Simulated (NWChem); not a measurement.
```tsv
	SMILES	formula	geometry optimised at
A	[PH2][InH2]	InPH4	PBE0/def2-SVP
B	COB([SiH3])Cl	CH6BClOSi	PBE-D3(BJ)/def2-SVP
C	[SiH3][O][Cd][Cl]	CdSiH3OCl	PBE-D3(BJ)/def2-SVP
D	[Al]([F])([SiH3])[Cl]	AlSiH3ClF	PBE0/def2-SVP
```

**Question.** Rank by dipole moment, lowest first, as NWChem gives it at r2SCAN/def2-SVP; def2 core potentials past Kr. Flexible species stand in one conformer each, which need not be the lowest.

**Answer.** C (0.26 D), A (0.95 D), D (1.59 D), B (2.57 D)
